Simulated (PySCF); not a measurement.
Level of theory: PBE-D3(BJ)/def2-TZVP // B3LYP-D3(BJ)/def2-TZVP run with PySCF. Gas-phase values, no solvent. One relaxed conformer stands for a flexible species; it need not be the lowest. Delta-SCF ions had no search for a lower state. Excitations are Tamm–Dancoff values on a coarser integration grid. The basis has no diffuse functions, so Rydberg states are missing or too high.

Reference species (SMILES): `C#CCN` (neutral, multiplicity 1).

- HOMO: -5.79 eV
- vertical ionisation energy (Delta-SCF): 9.30 eV
- T1 excitation (TDA): 5.14 eV

After one change: the HOMO rises by 0.97 eV; the vertical ionisation energy (Delta-SCF) falls by 1.09 eV; the T1 excitation (TDA) falls by 0.34 eV.

Q: Name the change that produced these shifts. The new species is one of these.
(A) `C1=NCC1`
(B) `C=CN=C` (C–C–N–C torsion 180°)
(C) `CC#CN`
(D) `C=C=CN`

A: C, `CC#CN`
